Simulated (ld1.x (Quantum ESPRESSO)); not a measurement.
**LDA (PZ) ultrasoft dataset for palladium, scalar-relativistic all-electron reference.**

The input file (ld1.x (Quantum ESPRESSO) 7.5):

```
&input
   title='Pd', zed=46., rel=1, dft='PZ', iswitch=3,
   config='[Kr] 4d10 5s0 5p0',
   nld=3, rlderiv=2.05, eminld=-8.0, emaxld=5.0, deld=0.04
 /
 &inputp
   pseudotype=3, tm=.true., lloc=-1, rcloc=1.20,
   nlcc=.false.,
   file_pseudopw='Pd.UPF', file_wfcaegen='ae.wfc', file_wfcncgen='nc.wfc', file_beta='beta', file_chi='chi', file_wfcusgen='us.wfc'
 /
6
4S  1  0   2.00   0.00  1.45  1.90  0.0
5S  2  0   0.00   0.00  1.45  1.90  0.0
4P  2  1   6.00   0.00  1.40  1.55  0.0
5P  3  1   0.00   0.00  1.40  1.55  0.0
4D  3  2  10.00   0.00  1.30  1.40  0.0
4D  3  2   0.00   0.40  1.30  1.40  0.0
 &test
   configts(1)='4s2 4p6 4d10 5s0 5p0'
 /
```

Command:

```bash
ld1.x < Pd.in > Pd.out
```

Output (shortened: banner, matrices, multipoles, cross overlaps and the repeated all-electron block are left out):

```
Program LD1 v.7.5
     --------------------------- All-electron run ----------------------------

     Pd
     scalar relativistic calculation

     atomic number is 46.00
     dft =PZ   lsd =0 sic =0 latt =0  beta=0.20 tr2=1.0E-14
     Exchange-correlation= PZ
                           (   1   1   0   0   0   0   0)
     mesh =1235 r(mesh) =  99.12271 a.u. xmin = -7.00 dx = 0.01250
     1 Ry =  13.60569312 eV, c = 137.03599908

     n l     nl                  e(Ry)          e(Ha)          e(eV)
     1 0     1S 1( 2.00)     -1773.9483      -886.9741    -24135.7958
     2 0     2S 1( 2.00)      -259.0643      -129.5322     -3524.7496
     2 1     2P 1( 6.00)      -232.4225      -116.2113     -3162.2694
     3 0     3S 1( 2.00)       -46.6700       -23.3350      -634.9781
     3 1     3P 1( 6.00)       -37.9127       -18.9564      -515.8290
     4 0     4S 1( 2.00)        -6.2796        -3.1398       -85.4386
     4 1     4P 1( 6.00)        -3.7751        -1.8876       -51.3634
     3 2     3D 1(10.00)       -23.9579       -11.9790      -325.9644
     4 2     4D 1(10.00)        -0.3169        -0.1585        -4.3119
     5 0     5S 1( 0.00)        -0.2660        -0.1330        -3.6188
     5 1     5P 1( 0.00)        -0.0264        -0.0132        -0.3589

     final scf error:  3.8E-15 reached in  21 iterations

     Etot =  -10082.261635 Ry,   -5041.130817 Ha, -137176.157790 eV

     Ekin =   10455.016190 Ry,    5227.508095 Ha,  142247.741872 eV
     Encl =  -24372.667234 Ry,  -12186.333617 Ha, -331607.030971 eV
     Eh   =    4113.580269 Ry,    2056.790135 Ha,   55968.110777 eV
     Exc  =    -278.190860 Ry,    -139.095430 Ha,   -3784.979469 eV

     normalization and overlap integrals

     s(1S/1S) =  1.000000  <r> =   0.0319  <r2> =    0.0014  r(max) =   0.0207
     s(2S/2S) =  1.000000  <r> =   0.1385  <r2> =    0.0226  r(max) =   0.1175
     s(2P/2P) =  1.000000  <r> =   0.1207  <r2> =    0.0178  r(max) =   0.0938
     s(3S/3S) =  1.000000  <r> =   0.3800  <r2> =    0.1652  r(max) =   0.3443
     s(3P/3P) =  1.000000  <r> =   0.3792  <r2> =    0.1671  r(max) =   0.3358
     s(4S/4S) =  1.000000  <r> =   0.9458  <r2> =    1.0156  r(max) =   0.8469
     s(4P/4P) =  1.000000  <r> =   1.0435  <r2> =    1.2525  r(max) =   0.9129
     s(3D/3D) =  1.000000  <r> =   0.3579  <r2> =    0.1529  r(max) =   0.2819
     s(4D/4D) =  1.000000  <r> =   1.5916  <r2> =    3.2511  r(max) =   1.1012
     s(5S/5S) =  1.000000  <r> =   3.3534  <r2> =   13.1390  r(max) =   2.6415
     s(5P/5P) =  1.000000  <r> =   5.9576  <r2> =   44.9683  r(max) =   4.0913

     ------------------------ End of All-electron run ------------------------

     --------------------- Generating US pseudopotential ---------------------

      Generating local potential from pseudized AE potential:
      Matching radius rcloc =   1.2000

      Local pseudo, rcloc= 1.187 Estimated cut-off energy=    18.01 Ry

      Wfc   4S  rcut= 1.450  Using Troullier-Martins method
      Wfc-us  4S rcutus= 1.909  Estimated cut-off energy=    15.89 Ry

      Wfc   5S  rcut= 1.450  Using Troullier-Martins method
      Wfc-us  5S rcutus= 1.909  Estimated cut-off energy=    32.35 Ry

      Wfc   4P  rcut= 1.414  Using Troullier-Martins method
      Wfc-us  4P rcutus= 1.563  Estimated cut-off energy=    34.51 Ry

      Wfc   5P  rcut= 1.414  Using Troullier-Martins method
      Wfc-us  5P rcutus= 1.563  Estimated cut-off energy=    62.01 Ry

      Wfc   4D  rcut= 1.312  Using Troullier-Martins method
      Wfc-us  4D rcutus= 1.414  Estimated cut-off energy=    56.82 Ry

      Wfc   4D  rcut= 1.312  Using Troullier-Martins method
      Wfc-us  4D rcutus= 1.414  Estimated cut-off energy=    58.98 Ry

     ------------------- End of pseudopotential generation -------------------

     Computing logarithmic derivative in   2.04445
     Computing logarithmic derivative in   2.04445
     Computing the partial wave expansion
     R is outside the sphere for l=    0 j= 0.00
     R is outside the sphere for l=    0 j= 0.00
     R is outside the sphere for l=    1 j= 0.00
     R is outside the sphere for l=    1 j= 0.00
     R is outside the sphere for l=    2 j= 0.00
     R is outside the sphere for l=    2 j= 0.00

     ---------------------- Testing the pseudopotential ----------------------

     Pd
     scalar relativistic calculation

     atomic number is 46.00   valence charge is 18.00
     dft =PZ   lsd =0 sic =0 latt =0  beta=0.20 tr2=1.0E-14
     mesh =1235 r(mesh) =  99.12271 xmin = -7.00 dx = 0.01250

     n l     nl             e AE (Ry)        e PS (Ry)    De AE-PS (Ry)
     1 0     4S   1( 2.00)       -6.27962       -6.27962       -0.00000
     2 1     4P   1( 6.00)       -3.77514       -3.77514       -0.00000
     3 2     4D   1(10.00)       -0.31692       -0.31692        0.00000
     2 0     5S   1( 0.00)       -0.26598       -0.17563       -0.09035  !
     3 1     5P   1( 0.00)       -0.02638       -0.00908       -0.01730  !

     eps = 4.7E-16  iter =  4

     Etot =  -10082.261635 Ry,   -5041.130817 Ha, -137176.157790 eV
     Etotps =  -255.760258 Ry,    -127.880129 Ha,   -3479.795585 eV

     Ekin =      86.988308 Ry,      43.494154 Ha,    1183.536230 eV
     Encl =    -578.349140 Ry,    -289.174570 Ha,   -7868.840911 eV
     Ehrt =     225.181722 Ry,     112.590861 Ha,    3063.753410 eV
     Ecxc =     -24.889775 Ry,     -12.444887 Ha,    -338.642638 eV
     Epseu=      35.308626 Ry,      17.654313 Ha,     480.398324 eV

     ---------------------- End of pseudopotential test ----------------------
```

A Bessel basis up to 400 Ry misses an occupied level by 1.11 Ry, so cutoffs and ghosts were not judged. Its overlap operator is not positive definite in a basis up to 400 Ry (lowest eigenvalue s -0.14), so the file is unfit for use: the generalised eigenproblem breaks down once the basis is large enough, and its test numbers describe a broken file.

Generation and configuration tests took about 1.8 s on one core of a shared server CPU.
